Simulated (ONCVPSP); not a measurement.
# neptunium: ONCV pseudisation with PBE, scalar-relativistic reference atom.

Input for ONCVPSP 4.0.1:

```
# ATOM AND REFERENCE CONFIGURATION
# atsym  z   nc   nv     iexc    psfile
  Np 93.00   13    5        4      upf
#
#   n    l    f
    1    0    2.00
    2    0    2.00
    2    1    6.00
    3    0    2.00
    3    1    6.00
    3    2   10.00
    4    0    2.00
    4    1    6.00
    4    2   10.00
    4    3   14.00
    5    0    2.00
    5    1    6.00
    5    2   10.00
    5    3    4.00
    6    0    2.00
    6    1    6.00
    6    2    1.00
    7    0    2.00
#
# PSEUDOPOTENTIAL AND OPTIMIZATION
# lmax
    3
#
#   l,   rc,      ep,       ncon, nbas, qcut
    0    2.60    0.00    4    8    3.60
    1    1.85    0.00    5    9    4.10
    2    2.70    0.00    3    6    3.30
    3    1.95    0.00    4    8    8.80
#
# LOCAL POTENTIAL
# lloc, lpopt,  rc(5),   dvloc0
    4    5    1.50    0.00
#
# VANDERBILT-KLEINMAN-BYLANDER PROJECTORs
# l, nproj, debl
    0    2    0.70
    1    2    1.70
    2    2    1.30
    3    2    1.50
#
# MODEL CORE CHARGE
# icmod, fcfact, rcfact
    1    0.25    0.00
#
# LOG DERIVATIVE ANALYSIS
# epsh1, epsh2, depsh
   -3.00    5.00    0.02
#
# OUTPUT GRID
# rlmax, drl
    6.00    0.01
#
# TEST CONFIGURATIONS
# ncnf
    4
# nvcnf
#   n    l    f
    5
    5    3    4.00
    6    0    2.00
    6    1    6.00
    6    2    1.00
    7    0    1.00
#
    5
    5    3    4.00
    6    0    2.00
    6    1    6.00
    6    2    1.00
    7    0    0.00
#
    5
    5    3    4.00
    6    0    2.00
    6    1    6.00
    6    2    0.00
    7    0    0.00
#
    5
    5    3    5.00
    6    0    2.00
    6    1    6.00
    6    2    1.00
    7    0    0.00
#
```

Command:

```bash
oncvpsp.x < Np.dat > Np.out
```

Output (shortened: citation, most of the input echo, consistency checks and plot data are left out):

```
ONCVPSP  (Optimized Norm-Conservinng Vanderbilt PSeudopotential)
scalar-relativistic version 4.0.1

#   n    l    f        energy (Ha)
    1    0    2.00    -4.3816309E+03
    2    0    2.00    -8.2267237E+02
    2    1    6.00    -6.8029613E+02
    3    0    2.00    -2.0848535E+02
    3    1    6.00    -1.6909426E+02
    3    2   10.00    -1.3563602E+02
    4    0    2.00    -5.3512785E+01
    4    1    6.00    -4.0659706E+01
    4    2   10.00    -2.7965840E+01
    4    3   14.00    -1.4582761E+01
    5    0    2.00    -1.1980309E+01
    5    1    6.00    -7.9879613E+00
    5    2   10.00    -3.8460872E+00
    5    3    4.00    -1.5698419E-01
    6    0    2.00    -1.8358527E+00
    6    1    6.00    -8.8170864E-01
    6    2    1.00    -8.3169399E-02
    7    0    2.00    -1.5818048E-01

Reference configufation results
  iterations    30
  all-electron total energy (Ha)   -2.87673246D+04

Begin loop to  construct optimized pseudo wave functions
and semi-local pseudopoentials for all angular momenta

Calculating optimized projector #   1

 for l=   0

    Fraction of norm inside rc  0.984045
    Optimizing pswf for qcut=   3.60 a_B^-1,  ecut=   6.49 Ha
    Residual kinetic energy error=  8.59D-05 Ha

    Energy error per electron        Cutoff
         Ha          eV             Ha
         0.01000     0.27211        2.39
         0.00100     0.02721        3.45
         0.00010     0.00272        6.54
         0.00001     0.00027       24.71

Calculating optimized projector #   2

 for l=   0

    Fraction of norm inside rc  0.129097
    Optimizing pswf for qcut=   3.60 a_B^-1,  ecut=   6.49 Ha
    Residual kinetic energy error=  3.15D-04 Ha

    Energy error per electron        Cutoff
         Ha          eV             Ha
         0.01000     0.27211        2.14
         0.00100     0.02721        4.68
         0.00010     0.00272       11.94
         0.00001     0.00027       32.46

   Wellstate for l =  1  n =  7
     eigenvalue =   0.8183
     asymptotic potential =   1.3183
     half-point radius =  3.0620

Calculating optimized projector #   1

 for l=   1

    Fraction of norm inside rc  0.595605
    Optimizing pswf for qcut=   4.10 a_B^-1,  ecut=   8.40 Ha
    Residual kinetic energy error=  1.56D-02 Ha

    Energy error per electron        Cutoff
         Ha          eV             Ha
         0.01000     0.27211        9.75
         0.00100     0.02721       59.12
         0.00010     0.00272       73.68
         0.00001     0.00027       81.66

Calculating optimized projector #   2

 for l=   1

    Fraction of norm inside rc  0.164328
    Optimizing pswf for qcut=   4.10 a_B^-1,  ecut=   8.40 Ha
    Residual kinetic energy error=  1.65D-02 Ha

    Energy error per electron        Cutoff
         Ha          eV             Ha
         0.01000     0.27211        9.40
         0.00100     0.02721       32.80
         0.00010     0.00272       87.32
         0.00001     0.00027      101.08

   Wellstate for l =  2  n =  8
     eigenvalue =   1.2168
     asymptotic potential =   1.7168
     half-point radius =  5.7251

Calculating optimized projector #   1

 for l=   2

    Fraction of norm inside rc  0.421042
    Optimizing pswf for qcut=   3.31 a_B^-1,  ecut=   5.47 Ha
    Residual kinetic energy error=  2.37D-04 Ha

    Energy error per electron        Cutoff
         Ha          eV             Ha
         0.01000     0.27211        3.42
         0.00100     0.02721        4.76
         0.00010     0.00272        6.06
         0.00001     0.00027       15.48

Calculating optimized projector #   2

 for l=   2

    Fraction of norm inside rc  0.136254
    Optimizing pswf for qcut=   3.31 a_B^-1,  ecut=   5.47 Ha
    Residual kinetic energy error=  1.47D-03 Ha

    Energy error per electron        Cutoff
         Ha          eV             Ha
         0.01000     0.27211        4.29
         0.00100     0.02721        5.65
         0.00010     0.00272        8.98
         0.00001     0.00027       16.07

   Wellstate for l =  3  n =  7
     eigenvalue =   1.3430
     asymptotic potential =   1.8430
     half-point radius =  5.0542

Calculating optimized projector #   1

 for l=   3

    Fraction of norm inside rc  0.826277
    Optimizing pswf for qcut=   8.80 a_B^-1,  ecut=  38.76 Ha
    Residual kinetic energy error=  3.81D-06 Ha

    Energy error per electron        Cutoff
         Ha          eV             Ha
         0.01000     0.27211       26.55
         0.00100     0.02721       31.11
         0.00010     0.00272       34.42
         0.00001     0.00027       38.10

Calculating optimized projector #   2

 for l=   3

    Fraction of norm inside rc  0.086589
    Optimizing pswf for qcut=   8.80 a_B^-1,  ecut=  38.76 Ha
    Residual kinetic energy error=  9.46D-06 Ha

    Energy error per electron        Cutoff
         Ha          eV             Ha
         0.01000     0.27211       25.36
         0.00100     0.02721       30.97
         0.00010     0.00272       35.04
         0.00001     0.00027       39.37

Construct Vanderbilt / Kleinmman-Bylander projectors

B matrix Hermiticity error, ll=   0
   1   2    1.6735E-04

  Orthonormal projector coefficients  7.9736E+00  1.2262E+00

B matrix Hermiticity error, ll=   1
   1   2    2.6100E-04

  Orthonormal projector coefficients  9.1860E+00  2.8514E+00

B matrix Hermiticity error, ll=   2
   1   2   -7.3930E-05

  Orthonormal projector coefficients  4.4039E+00  4.5388E-01

B matrix Hermiticity error, ll=   3
   1   2   -2.0075E-04

  Orthonormal projector coefficients -3.8215E+00 -1.3739E+00

Model core correction analysis
  based on d2Exc/dn_idn_j

d2excae - all-electron derivatives

   -1.503656D-02   -1.591802D-02   -1.234103D-02   -3.813226D-03
   -1.191998D-03
   -1.588103D-02   -2.293366D-02   -1.815336D-02   -4.439966D-03
   -1.162091D-03
   -1.229794D-02   -1.820734D-02   -1.977858D-02   -7.717408D-03
   -1.285145D-03
   -4.060242D-03   -4.712956D-03   -8.398657D-03   -5.914454D-03
   -1.439010D-03
   -1.550927D-03   -1.450738D-03   -2.148806D-03   -2.164614D-03
   -9.276675D-04

d2excps - pseudofunction derivatives with no core correction

   -3.018285D-02   -2.700053D-02   -1.788730D-02   -4.694225D-03
   -1.878698D-03
   -2.696407D-02   -3.795241D-02   -1.798354D-02   -4.579561D-03
   -2.965103D-03
   -1.784452D-02   -1.803827D-02   -2.110147D-02   -8.122840D-03
   -1.335691D-03
   -4.943009D-03   -4.854443D-03   -8.808873D-03   -5.979902D-03
   -1.485690D-03
   -2.240204D-03   -3.257634D-03   -2.205377D-03   -2.216490D-03
   -1.118902D-03

rms 2nd derivative error    5.562027E-03

Polynomial model core charge

d2excps - pseudofunction derivatives with core correction

   -1.841125D-02   -1.686326D-02   -1.437448D-02   -4.322120D-03
   -1.109574D-03
   -1.682654D-02   -1.780047D-02   -1.472904D-02   -4.290995D-03
   -1.034564D-03
   -1.433142D-02   -1.478281D-02   -1.997296D-02   -8.039339D-03
   -1.105177D-03
   -4.569108D-03   -4.563965D-03   -8.720591D-03   -5.965534D-03
   -1.459687D-03
   -1.468463D-03   -1.323202D-03   -1.968861D-03   -2.185422D-03
   -9.169157D-04

rms 2nd derivative error    1.699068E-03

Pseudoatom total energy  -61.205092

Diagnostic tests using Vanderbilt-Kleinman-Bylander pseudopotentials
  1 or more projectors used as specified by nproj input data

   l    rcore       rmatch      e in        delta e   norm test  slope test

   0   2.6149708   2.6943670  -1.8358527   0.0000006   1.0001154   1.0001026
   0   2.6149708   2.6943670  -0.1581805   0.0000007   1.0000056   1.0000006

   1   1.8594391   1.9158957  -0.8817086  -0.0000065   1.0000956   1.0001134
   1   1.8594391   1.9158957   0.8182914   0.0000001   1.0003723   1.0003723

   2   2.7105332   2.7928309  -0.0831694  -0.0000037   1.0000215   0.9999376
   2   2.7105332   2.7928309   1.2168306   0.0000252   1.0001906   1.0001906

   3   1.9505891   2.0098132  -0.1569842  -0.0000009   1.0001640   1.0001634
   3   1.9505891   2.0098132   1.3430158   0.0000295   1.0002863   1.0002863

 Testing for bound ghosts
   n   l    E NL Schr. Eq   E Basis Diag.   E Cutoff

   1   0       -1.835852       -1.835851     38.87
       0                       -0.504747     38.87  WARNING - GHOST(-)
   2   0       -0.158180       -0.150285     38.87

   2   1       -0.881715       -0.881483    114.16

   3   2       -0.083173       -0.079743     24.95

   4   3       -0.156985       -0.156325    102.29

 Testing for highly-localized positive-energy ghosts
       l    <radius>/rc     E Basis Diag.   E Cutoff

Test configuration 0

   n   l     f        eae           eps        diff
   1   0  2.0000-4381.63090390
   2   0  2.0000 -822.67236553
   2   1  6.0000 -680.29612581
   3   0  2.0000 -208.48534622
   3   1  6.0000 -169.09426325
   3   2 10.0000 -135.63601711
   4   0  2.0000  -53.51278466
   4   1  6.0000  -40.65970604
   4   2 10.0000  -27.96584049
   4   3 14.0000  -14.58276134
   5   0  2.0000  -11.98030873
   5   1  6.0000   -7.98796134
   5   2 10.0000   -3.84608723
   5   3  4.0000   -0.15698419   -0.15698513   -9.36D-07
   6   0  2.0000   -1.83585275   -1.83585219    5.60D-07
   6   1  6.0000   -0.88170864   -0.88171513   -6.50D-06
   6   2  1.0000   -0.08316940   -0.08317310   -3.70D-06
   7   0  2.0000   -0.15818048   -0.15817982    6.61D-07

    Total energies and differences
      AE_ref= -2.87673246D+04  AE_tst= -2.87673246D+04  dif=  0.00D+00
      PS_ref= -6.12050918D+01  PS_tst= -6.12050918D+01  dif= -9.24D-14
      PSP excitation error=  9.24D-14

Test configuration 1

   n   l     f        eae           eps        diff
   1   0  2.0000-4381.85835401
   2   0  2.0000 -822.89883156
   2   1  6.0000 -680.52260873
   3   0  2.0000 -208.71143963
   3   1  6.0000 -169.32035813
   3   2 10.0000 -135.86209176
   4   0  2.0000  -53.73897273
   4   1  6.0000  -40.88589507
   4   2 10.0000  -28.19201030
   4   3 14.0000  -14.80889190
   5   0  2.0000  -12.20643579
   5   1  6.0000   -8.21412861
   5   2 10.0000   -4.07228934
   5   3  4.0000   -0.38282023   -0.38357170   -7.51D-04
   6   0  2.0000   -2.06291739   -2.06427695   -1.36D-03
   6   1  6.0000   -1.10859206   -1.10851954    7.25D-05
   6   2  1.0000   -0.29015956   -0.28997895    1.81D-04
   7   0  1.0000   -0.34711395   -0.34725397   -1.40D-04

    Total energies and differences
      AE_ref= -2.87673246D+04  AE_tst= -2.87670741D+04  dif=  2.51D-01
      PS_ref= -6.12050918D+01  PS_tst= -6.09543637D+01  dif=  2.51D-01
      PSP excitation error= -2.08D-04

Test configuration 2

   n   l     f        eae           eps        diff
   1   0  2.0000-4382.12256016
   2   0  2.0000 -823.16167157
   2   1  6.0000 -680.78547106
   3   0  2.0000 -208.97361063
   3   1  6.0000 -169.58252759
   3   2 10.0000 -136.12425384
   4   0  2.0000  -54.00122133
   4   1  6.0000  -41.14813707
   4   2 10.0000  -28.45422147
   4   3 14.0000  -15.07103630
   5   0  2.0000  -12.46844415
   5   1  6.0000   -8.47615706
   5   2 10.0000   -4.33432583
   5   3  4.0000   -0.64332015   -0.64506289   -1.74D-03
   6   0  2.0000   -2.32545404   -2.32855278   -3.10D-03
   6   1  6.0000   -1.36909392   -1.36892273    1.71D-04
   6   2  1.0000   -0.52595342   -0.52549797    4.55D-04

    Total energies and differences
      AE_ref= -2.87673246D+04  AE_tst= -2.87666238D+04  dif=  7.01D-01
      PS_ref= -6.12050918D+01  PS_tst= -6.05035478D+01  dif=  7.02D-01
      PSP excitation error= -6.88D-04

Test configuration 3

psatom: WARNING lschvkbb convergence error n,l,iter=   3   2   4
ea(ii),et,emin,emax -9.053038E-02 -9.958342E-02 -9.958342E-02 -9.958342E-02
run_config: WARNING for fully non-local PS atom, stg. 1
 WARNING no output for configuration 4

Test configuration 4

   n   l     f        eae           eps        diff
   1   0  2.0000-4381.67491803
   2   0  2.0000 -822.70666589
   2   1  6.0000 -680.33099310
   3   0  2.0000 -208.50995905
   3   1  6.0000 -169.11890165
   3   2 10.0000 -135.66101822
   4   0  2.0000  -53.53882669
   4   1  6.0000  -40.68602640
   4   2 10.0000  -27.99210450
   4   3 14.0000  -14.60801653
   5   0  2.0000  -12.00781553
   5   1  6.0000   -8.01837279
   5   2 10.0000   -3.88315538
   5   3  5.0000   -0.23421285   -0.23622104   -2.01D-03
   6   0  2.0000   -1.91699523   -1.90894113    8.05D-03
   6   1  6.0000   -0.98971909   -0.98830305    1.42D-03
   6   2  1.0000   -0.22758752   -0.22721999    3.68D-04

    Total energies and differences
      AE_ref= -2.87673246D+04  AE_tst= -2.87670558D+04  dif=  2.69D-01
      PS_ref= -6.12050918D+01  PS_tst= -6.09362243D+01  dif=  2.69D-01
      PSP excitation error= -5.56D-05
```

Note: ghosts flagged at negative energy: s at -13.7 eV; no localised positive-energy state flagged. A true bound ghost makes a file unfit for plane-wave use.

The run took about 7.5 s on one core of a shared server CPU.
